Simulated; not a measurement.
Correlation energies from several functionals, in hartree. Species: Ir4+ [Xe] 4f14 5d5; Xe [Xe]. Method: non-relativistic Kohn-Sham, PBE, spin-polarised, spherical densities, point nucleus; computed with a radial shooting solver on a logarithmic mesh with Libxc functionals. Every spin shell is full or empty, so the densities are truly spherical. Functionals are evaluated on that one density, not self-consistently.

functional     Ir4+       Xe
PW92        -7.7160  -5.1784
VWN5        -7.7485  -5.2004
PZ          -7.7155  -5.1791
Wigner      -3.8770  -2.8816
PBEsol      -5.0445  -3.2957
LYP         -3.9843  -2.7456
P86         -5.0567  -3.3082
PW91        -4.8413  -3.1476
AM05        -7.2723  -4.8290
OP (B88)    -3.9052  -2.6664
TPSS        -4.5006  -2.9189
revTPSS     -4.5354  -2.9544
SCAN        -4.5302  -2.9061

Of two timed runs behind this, the shorter needed 0.32 s of wall time and the longer 0.41 s, on one thread (processor not recorded).
